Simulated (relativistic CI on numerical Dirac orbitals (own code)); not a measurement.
Calculated at this level of theory: Dirac-Coulomb-Breit CI, separate exchange-only KLI orbitals for each configuration, model QED (radiative potential, 1s self-energy scaled to tabulated hydrogen-like ionisation energies), valence Slater integrals scaled by 0.85, P86 correlation energy added to each configuration (own radial code, finite nucleus).

Configuration list (outside the closed core [Rn] 5f14): 6d6 7s2, 6d7 7s, 6d8, 6d6 7s 7p, 6d5 7s2 7p, 6d6 7s 7d, 6d7 7p, 6d5 7s2 8s, 6d5 7s2 8p, 6d5 7s2 7d, 6d6 7s 8s, 6d5 7s2 9s, 6d5 7s2 6f, 6d5 7s2 9p, 6d5 7s2 8d, 6d7 7d, 6d5 7s2 10s, 6d5 7s2 7f, 6d5 7s2 10p, 6d5 7s2 5g, 6d5 7s2 9d, 6d5 7s2 10d, 6d6 7s 8p, 6d7 8s, 6d6 7s 6f. Double excitations out of closed p, d and f shells are left out; levels of such configurations are missing from the list, as are those of other unlisted configurations, and high levels can miss mixing partners.

Correlation outside the listed configurations is missing or only estimated: errors of thousands of cm⁻¹ between configurations and terms are usual at this charge. Rates and lifetimes follow the computed energies and can be off by large factors. The fine structure of a lone outer electron comes out too small, for d and f at times inverted, and misplaced configurations move strength between like terms.

Outline of the computed level scheme of Hs I. Lowest level of each configuration: 6d6 7s2 5D_4 at 0.0000 eV; 6d5 7s2 7p 7P°_2 at 0.7580 eV; 6d6 7s 7p 7P°_4 at 2.2961 eV; 6d7 7s 5F_5 at 2.4544 eV.

Some strong electric-dipole decays among the lowest 45 levels: 6d5 7s2 7p 3P°_2 → 6d6 7s2 3P_2 (4.8e+06 s⁻¹); 6d5 7s2 7p 5P°_3 → 6d6 7s2 5D_4 (4.0e+06 s⁻¹).

Rates of lines that live on the mixing of spin multiplicities can be off by large factors.

LS names give the leading component of a level, which can be under half, so a name can repeat, a term be missing and a line seem to break the LS rules.

Run time: the run behind this needed 9.8 s on one thread of Arm Neoverse V1. The host was shared with other jobs.
